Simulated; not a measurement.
Rf2+, 102 electrons, occupied as [Rn] 5f14 7s2.

All-electron calculation, scalar-relativistic Kohn-Sham, PBE, spin-unpolarised, spherical densities, point nucleus. Program: a radial shooting solver on a logarithmic mesh with Libxc functionals.

Energy parts (hartree):
part                        energy
total                  -38524.0821
kinetic                 48610.7002
electron-nucleus      -100507.1530
Hartree                 13965.2617
exchange-correlation     -592.8910

Orbitals (lengths in bohr, moments of r in powers of bohr; <r^-3> diverges for s and p1/2; r(max) is where P^2 peaks):
[
 {"orbital": "1s", "occ.": "2", "eigenvalue (hartree)": "-5818.730", "r(max)": "0.006308", "<r^-3>": "-", "<r>": "0.01119", "<r^2>": "0.0001797"},
 {"orbital": "2s", "occ.": "2", "eigenvalue (hartree)": "-1143.972", "r(max)": "0.03932", "<r^-3>": "-", "<r>": "0.04696", "<r^2>": "0.002643"},
 {"orbital": "2p", "occ.": "6", "eigenvalue (hartree)": "-897.6857", "r(max)": "0.03521", "<r^-3>": "81830", "<r>": "0.04577", "<r^2>": "0.002577"},
 {"orbital": "3s", "occ.": "2", "eigenvalue (hartree)": "-300.1946", "r(max)": "0.1126", "<r^-3>": "-", "<r>": "0.1218", "<r^2>": "0.01705"},
 {"orbital": "3p", "occ.": "6", "eigenvalue (hartree)": "-233.7619", "r(max)": "0.1191", "<r^-3>": "20860", "<r>": "0.1295", "<r^2>": "0.01950"},
 {"orbital": "3d", "occ.": "10", "eigenvalue (hartree)": "-187.6869", "r(max)": "0.09804", "<r^-3>": "2028", "<r>": "0.1187", "<r^2>": "0.01646"},
 {"orbital": "4s", "occ.": "2", "eigenvalue (hartree)": "-82.31691", "r(max)": "0.2497", "<r^-3>": "-", "<r>": "0.2609", "<r^2>": "0.07683"},
 {"orbital": "4p", "occ.": "6", "eigenvalue (hartree)": "-60.78594", "r(max)": "0.2740", "<r^-3>": "5845", "<r>": "0.2876", "<r^2>": "0.09386"},
 {"orbital": "4d", "occ.": "10", "eigenvalue (hartree)": "-43.22298", "r(max)": "0.2764", "<r^-3>": "529.7", "<r>": "0.2969", "<r^2>": "0.1013"},
 {"orbital": "4f", "occ.": "14", "eigenvalue (hartree)": "-25.92823", "r(max)": "0.2350", "<r^-3>": "123.3", "<r>": "0.2851", "<r^2>": "0.09407"},
 {"orbital": "5s", "occ.": "2", "eigenvalue (hartree)": "-20.02602", "r(max)": "0.5041", "<r^-3>": "-", "<r>": "0.5242", "<r^2>": "0.3072"},
 {"orbital": "5p", "occ.": "6", "eigenvalue (hartree)": "-13.05131", "r(max)": "0.5696", "<r^-3>": "1560", "<r>": "0.5999", "<r^2>": "0.4039"},
 {"orbital": "5d", "occ.": "10", "eigenvalue (hartree)": "-6.91733", "r(max)": "0.6318", "<r^-3>": "120.3", "<r>": "0.6883", "<r^2>": "0.5376"},
 {"orbital": "5f", "occ.": "14", "eigenvalue (hartree)": "-1.33197", "r(max)": "0.7416", "<r^-3>": "16.40", "<r>": "0.9360", "<r^2>": "1.051"},
 {"orbital": "6s", "occ.": "2", "eigenvalue (hartree)": "-3.54651", "r(max)": "1.043", "<r^-3>": "-", "<r>": "1.136", "<r^2>": "1.440"},
 {"orbital": "6p", "occ.": "6", "eigenvalue (hartree)": "-1.90547", "r(max)": "1.278", "<r^-3>": "246.2", "<r>": "1.441", "<r^2>": "2.334"},
 {"orbital": "7s", "occ.": "2", "eigenvalue (hartree)": "-0.74808", "r(max)": "2.534", "<r^-3>": "-", "<r>": "2.823", "<r^2>": "8.877"}
]

The highest occupied level is 7s at -20.356 eV. For comparison, the ionisation energy in NIST's Atomic Spectra Database is 23.84 eV (theoretical). In exact Kohn-Sham theory the highest level is minus the ionisation energy, but local and semilocal functionals leave it too shallow, through self-interaction and a potential that decays too fast; potentials with the right tail come closer. Summed over all electrons, <r^2> = 61.15 bohr^2, which gives a Langevin (diamagnetic) susceptibility term of -48.4 x 10^-6 cm^3/mol. The density falls to 0.001 e/bohr^3 at r = 4.24 bohr.

Beside tabulated values, note that scalar-relativistic runs lack spin-orbit coupling.

Cost: the run behind this took 0.21 s on one thread (processor not recorded).
